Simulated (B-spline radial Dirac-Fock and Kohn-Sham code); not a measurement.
How the binding energies of Lr³⁸⁺ add up

System: Lr³⁸⁺, [Kr] 4d10 4f14 5s2 5p3; nuclear rms radius 5.9465 fm (A = 266).

The run's input, task.json:

```json
{"items": [{
  "Z": 103,
  "q": 38,
  "cfg": [[1, 0, 2], [2, 0, 2], [2, 1, 6], [3, 0, 2], [3, 1, 6], [3, 2, 10], [4, 0, 2], [4, 1, 6], [4, 2, 10], [4, 3, 14], [5, 0, 2], [5, 1, 3]],
  "A": 266,
  "rrms": 5.9465,
  "do": ["binding"]
}]}
```

Launch: `python xray_run.py task.json out`

Method: Dirac-Fock (average of configuration) total-energy differences with a finite nucleus, the Breit interaction including its frequency dependence, and self-energy and vacuum-polarisation corrections. Computed with a radial finite-basis atomic code. Electron correlation is not included. Energies are counted from the vacuum level. Subshells whose hole state is unreliable or did not converge are left out.

All terms are in eV, carry their sign (relaxation lowers the binding energy) and add up to the binding energy; ⟨r⟩ is the mean radius of the orbital in the initial state.

```
  subshell  −ε (Koopmans)  relaxation    Breit  self-energy  vacuum polarisation  binding energy  ⟨r⟩ (bohr)
    K (1s)       155503.1      -97.06  -718.87      -550.62               164.82        154301.4       0.011
   L1 (2s)        31640.1      -50.59   -95.62       -98.07                28.98         31424.8       0.047
L2 (2p1/2)        30663.6      -57.98  -158.51       -15.16                 5.22         30437.1       0.037
L3 (2p3/2)        23823.9      -48.62   -76.05        -9.15                -0.79         23689.3       0.049
   M1 (3s)         9297.5      -22.76   -20.50       -23.09                 6.94          9238.1       0.123
M2 (3p1/2)         8848.5      -25.26   -33.90        -4.21                 1.40          8786.5       0.115
M3 (3p3/2)         7207.0      -20.20   -15.48        -2.60                -0.25          7168.5       0.136
M4 (3d3/2)         6521.0      -23.98   -14.66         1.26                -0.29          6483.3       0.116
M5 (3d5/2)         6214.8      -22.61    -9.96         0.53                -0.26          6182.5       0.122
   N1 (4s)         3451.6       -5.67    -5.66        -6.53                 1.98          3435.7       0.263
N3 (4p3/2)         2773.1       -4.32    -3.87        -0.66                -0.09          2764.2       0.297
N4 (4d3/2)         2442.7       -4.82    -3.31         0.39                -0.10          2434.9       0.288
N5 (4d5/2)         2359.9       -4.36    -2.08         0.19                -0.09          2353.6       0.299
N6 (4f5/2)         1930.7       -5.42    -1.02         0.38                -0.07          1924.5       0.277
N7 (4f7/2)         1907.1       -5.15    -0.44         0.30                -0.07          1901.7       0.282
   O1 (5s)         1646.5       -0.67    -1.94        -2.16                 0.66          1642.4       0.500
 O2,3 (5p)         1450.7       -0.54    -1.86        -0.26                 0.02          1448.1       0.561
```

For the deepest level, K (1s), the Breit terms make up -0.466 % of the binding energy, QED -0.250 % and orbital relaxation -0.063 %.

Spin-orbit splittings: 2p 6747.9 eV, 3p 1618.0 eV, 3d 300.8 eV, 4d 81.30 eV, 4f 22.81 eV.

Going to the tabulated ground configuration of the next ion removes an electron from O2,3 (5p), computed at 1448.1 eV. NIST lists 1410 ± 70 eV as the ionisation energy of this species (theoretical), -38.10 eV from the computed value, within the stated uncertainty.
